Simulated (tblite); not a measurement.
Parent: `[CH:1]#[C:2][C:3]1=[CH:4][SiH2:5][C@@H:6]1[CH3:7]`, C6H8Si.

Structures optimised with GFN2-xTB, isolated species. One conformer each, not checked by frequencies here.

```json
{"coordinate of the parent": "C1≡C2", "value": "1.203 Å"}
{"coordinate of the parent": "C2–C3", "value": "1.401 Å"}
{"coordinate of the parent": "C3=C4", "value": "1.348 Å"}
{"coordinate of the parent": "C4–Si5", "value": "1.882 Å"}
{"coordinate of the parent": "Si5–C6", "value": "1.938 Å"}
{"coordinate of the parent": "C6–C7", "value": "1.521 Å"}
{"coordinate of the parent": "C3–C6", "value": "1.518 Å"}
{"coordinate of the parent": "C1–C2–C3", "value": "178.0°"}
{"coordinate of the parent": "C2–C3–C4", "value": "130.1°"}
{"coordinate of the parent": "C2–C3–C6", "value": "124.7°"}
{"coordinate of the parent": "C4–C3–C6", "value": "105.1°"}
{"coordinate of the parent": "C3–C4–Si5", "value": "94.5°"}
{"coordinate of the parent": "C4–Si5–C6", "value": "73.2°"}
{"coordinate of the parent": "Si5–C6–C7", "value": "118.8°"}
{"coordinate of the parent": "C3–C6–Si5", "value": "87.1°"}
{"coordinate of the parent": "C3–C6–C7", "value": "113.6°"}
```

Question: How does the shared frame change in `[CH3:1][C@@H:2]1[SiH2:3][CH:4]=[C:5]1[C:6]#[C:7][CH2:8][NH2:9]` with C7–C8–N9–H 59° and -59°, C7H11NSi? Atoms pair as C1 = C7, C2 = C6, C3 = C5, C4 = C4, Si5 = Si3, C6 = C2, C7 = C1 (parent first).

Answer: 
| parent | relative | value in the relative | change |
| --- | --- | --- | --- |
| C1≡C2 | C7≡C6 | 1.207 Å | +0.004 |
| C2–C3 | C6–C5 | 1.399 Å | -0.002 |
| C3=C4 | C5=C4 | 1.349 Å | +0.001 |
| C4–Si5 | C4–Si3 | 1.881 Å | -0.001 |
| Si5–C6 | Si3–C2 | 1.937 Å | -0.001 |
| C6–C7 | C2–C1 | 1.521 Å | 0.000 |
| C3–C6 | C5–C2 | 1.518 Å | 0.000 |
| C1–C2–C3 | C7–C6–C5 | 175.9° | -2.1 |
| C2–C3–C4 | C6–C5–C4 | 130.1° | 0.0 |
| C2–C3–C6 | C6–C5–C2 | 124.8° | +0.1 |
| C4–C3–C6 | C4–C5–C2 | 105.0° | -0.1 |
| C3–C4–Si5 | C5–C4–Si3 | 94.6° | +0.1 |
| C4–Si5–C6 | C4–Si3–C2 | 73.2° | 0.0 |
| Si5–C6–C7 | Si3–C2–C1 | 118.4° | -0.4 |
| C3–C6–Si5 | C5–C2–Si3 | 87.1° | 0.0 |
| C3–C6–C7 | C5–C2–C1 | 113.3° | -0.3 |

Of the parent's bonds, C1–C2 changes most (+0.004 Å). Bonds of the relative outside the shared frame: C7–C8 1.455, C8–N9 1.459 Å. Point group C1 → C1.

Question: How does the shared frame change in `[CH3:1][C@@H:2]1[SiH2:3][CH:4]=[C:5]1[C:6]#[C:7][CH:8]1[CH2:9][CH2:10]1`, C9H12Si? Atoms pair as C1 = C7, C2 = C6, C3 = C5, C4 = C4, Si5 = Si3, C6 = C2, C7 = C1 (parent first).

Answer: 
| parent | relative | value in the relative | change |
| --- | --- | --- | --- |
| C1≡C2 | C7≡C6 | 1.208 Å | +0.005 |
| C2–C3 | C6–C5 | 1.397 Å | -0.004 |
| C3=C4 | C5=C4 | 1.350 Å | +0.002 |
| C4–Si5 | C4–Si3 | 1.879 Å | -0.003 |
| Si5–C6 | Si3–C2 | 1.936 Å | -0.002 |
| C6–C7 | C2–C1 | 1.521 Å | 0.000 |
| C3–C6 | C5–C2 | 1.519 Å | +0.001 |
| C1–C2–C3 | C7–C6–C5 | 177.9° | -0.1 |
| C2–C3–C4 | C6–C5–C4 | 130.7° | +0.6 |
| C2–C3–C6 | C6–C5–C2 | 124.3° | -0.4 |
| C4–C3–C6 | C4–C5–C2 | 105.0° | -0.1 |
| C3–C4–Si5 | C5–C4–Si3 | 94.6° | +0.1 |
| C4–Si5–C6 | C4–Si3–C2 | 73.3° | +0.1 |
| Si5–C6–C7 | Si3–C2–C1 | 118.9° | +0.1 |
| C3–C6–Si5 | C5–C2–Si3 | 87.1° | 0.0 |
| C3–C6–C7 | C5–C2–C1 | 113.7° | +0.1 |

Of the parent's bonds, C1–C2 and C2–C3 change most and about equally (-0.004 to +0.005 Å). Bonds of the relative outside the shared frame: C7–C8 1.425, C8–C9 1.509, C9–C10 1.493, C8–C10 1.508 Å. Point group C1 → C1.

Question: How does the shared frame change in `[CH3:1]/[N:2]=[CH:3]/[C:4]#[C:5][C:6]1=[CH:7][SiH2:8][C@H:9]1[CH3:10]`, C8H11NSi? Atoms pair as C1 = C4, C2 = C5, C3 = C6, C4 = C7, Si5 = Si8, C6 = C9, C7 = C10 (parent first).

Answer: 
```
   parent    relative  value in the relative  change
    C1≡C2       C4≡C5                1.212 Å  +0.009
    C2–C3       C5–C6                1.394 Å  -0.007
    C3=C4       C6=C7                1.351 Å  +0.003
   C4–Si5      C7–Si8                1.884 Å  +0.002
   Si5–C6      Si8–C9                1.938 Å   0.000
    C6–C7      C9–C10                1.521 Å   0.000
    C3–C6       C6–C9                1.518 Å   0.000
 C1–C2–C3    C4–C5–C6                 177.7°    -0.3
 C2–C3–C4    C5–C6–C7                 129.9°    -0.2
 C2–C3–C6    C5–C6–C9                 125.0°    +0.3
 C4–C3–C6    C7–C6–C9                 105.0°    -0.1
C3–C4–Si5   C6–C7–Si8                  94.5°     0.0
C4–Si5–C6   C7–Si8–C9                  73.2°     0.0
Si5–C6–C7  Si8–C9–C10                 118.5°    -0.3
C3–C6–Si5   C6–C9–Si8                  87.2°    +0.1
 C3–C6–C7   C6–C9–C10                 113.5°    -0.1
```

Of the parent's bonds, C1–C2 changes most (+0.009 Å). Bonds of the relative outside the shared frame: C1–N2 1.423, N2=C3 1.264, C3–C4 1.405 Å. Point group C1 → C1.

Question: How does the shared frame change in `[CH3:1][C@@H:2]1[SiH2:3][CH:4]=[C:5]1[C:6]#[C:7][CH2:8][Cl:9]`, C7H9ClSi? Atoms pair as C1 = C7, C2 = C6, C3 = C5, C4 = C4, Si5 = Si3, C6 = C2, C7 = C1 (parent first).

Answer: 
```json
{"parent": "C1≡C2", "relative": "C7≡C6", "value in the relative": "1.207 Å", "change": "+0.004"}
{"parent": "C2–C3", "relative": "C6–C5", "value in the relative": "1.399 Å", "change": "-0.002"}
{"parent": "C3=C4", "relative": "C5=C4", "value in the relative": "1.348 Å", "change": "0.000"}
{"parent": "C4–Si5", "relative": "C4–Si3", "value in the relative": "1.884 Å", "change": "+0.002"}
{"parent": "Si5–C6", "relative": "Si3–C2", "value in the relative": "1.938 Å", "change": "0.000"}
{"parent": "C6–C7", "relative": "C2–C1", "value in the relative": "1.521 Å", "change": "0.000"}
{"parent": "C3–C6", "relative": "C5–C2", "value in the relative": "1.518 Å", "change": "0.000"}
{"parent": "C1–C2–C3", "relative": "C7–C6–C5", "value in the relative": "179.5°", "change": "+1.5"}
{"parent": "C2–C3–C4", "relative": "C6–C5–C4", "value in the relative": "130.6°", "change": "+0.5"}
{"parent": "C2–C3–C6", "relative": "C6–C5–C2", "value in the relative": "124.2°", "change": "-0.5"}
{"parent": "C4–C3–C6", "relative": "C4–C5–C2", "value in the relative": "105.2°", "change": "+0.1"}
{"parent": "C3–C4–Si5", "relative": "C5–C4–Si3", "value in the relative": "94.5°", "change": "0.0"}
{"parent": "C4–Si5–C6", "relative": "C4–Si3–C2", "value in the relative": "73.2°", "change": "0.0"}
{"parent": "Si5–C6–C7", "relative": "Si3–C2–C1", "value in the relative": "118.7°", "change": "-0.1"}
{"parent": "C3–C6–Si5", "relative": "C5–C2–Si3", "value in the relative": "87.1°", "change": "0.0"}
{"parent": "C3–C6–C7", "relative": "C5–C2–C1", "value in the relative": "113.4°", "change": "-0.2"}
```

Of the parent's bonds, C1–C2 changes most (+0.004 Å). Bonds of the relative outside the shared frame: C7–C8 1.435, C8–Cl9 1.810 Å. Point group C1 → C1.

Question: How does the shared frame change in `[CH3:1][C@H:2]1[SiH2:3][CH:4]=[C:5]1[C:6]#[C:7][C:8]([NH2:9])=[O:10]` with C7–C8–N9–H 0° and 180°, C7H9NOSi? Atoms pair as C1 = C7, C2 = C6, C3 = C5, C4 = C4, Si5 = Si3, C6 = C2, C7 = C1 (parent first).

Answer: 
```
   parent   relative  value in the relative  change
    C1≡C2      C7≡C6                1.210 Å  +0.007
    C2–C3      C6–C5                1.397 Å  -0.004
    C3=C4      C5=C4                1.349 Å  +0.001
   C4–Si5     C4–Si3                1.887 Å  +0.005
   Si5–C6     Si3–C2                1.938 Å   0.000
    C6–C7      C2–C1                1.521 Å   0.000
    C3–C6      C5–C2                1.518 Å   0.000
 C1–C2–C3   C7–C6–C5                 179.3°    +1.3
 C2–C3–C4   C6–C5–C4                 130.4°    +0.3
 C2–C3–C6   C6–C5–C2                 124.4°    -0.3
 C4–C3–C6   C4–C5–C2                 105.3°    +0.2
C3–C4–Si5  C5–C4–Si3                  94.4°    -0.1
C4–Si5–C6  C4–Si3–C2                  73.2°     0.0
Si5–C6–C7  Si3–C2–C1                 119.1°    +0.3
C3–C6–Si5  C5–C2–Si3                  87.1°     0.0
 C3–C6–C7   C5–C2–C1                 113.5°    -0.1
```

Of the parent's bonds, C1–C2 changes most (+0.007 Å). Bonds of the relative outside the shared frame: C7–C8 1.441, C8–N9 1.360, C8=O10 1.212 Å. Point group C1 → C1.

These are computed values.

Timing: 6 timed runs behind this (GFN2-xTB geometry optimisation; inputs of 15 to 22 atoms) needed 0.51 to 1.6 s of wall time each (median 1.1 s), on one thread of Arm Neoverse N1 or Intel Xeon 6975P-C. The hosts were shared, so the times are rough.
